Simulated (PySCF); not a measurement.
In(H)2(F)(AsH3) (AsFH5In), SMILES [AsH3].[F][InH2] (of its parts, which are bonded in the computed structure), neutral, multiplicity 1.

The structure is a stationary point at B3LYP-D3(BJ)/def2-SVP. The structure was generated by enumeration; whether it is a known compound was not checked. The def2 effective core potentials stand for the cores of In; spin–orbit coupling is left out.

Two levels are set side by side: PBE/def2-TZVPD (PySCF) and r2SCAN/def2-TZVPD (PySCF). Same geometry, gas phase. Differences are taken from unrounded values.

```csv
quantity,r2SCAN
orbital gap (eV),5.91
highest occupied level (eV),-7.25
lowest empty level (eV),-1.34
dipole moment (D),3.05
mean polarisability (bohr³),77.0
```

**Question.** What does PBE give, and how far is it from r2SCAN? (Estimate from the structure and the level; the computed values follow.)

**Answer.** 
| quantity | PBE | PBE minus r2SCAN |
|---|---|---|
| orbital gap (eV) | 5.19 | -0.72 |
| highest occupied level (eV) | -6.92 | 0.32 |
| lowest empty level (eV) | -1.74 | -0.40 |
| dipole moment (D) | 2.97 | -0.08 |
| mean polarisability (bohr³) | 80.1 | 3.1 |

Rough cost on one machine, each run with all the roots and properties that it gave: r2SCAN against PBE about 3 times.
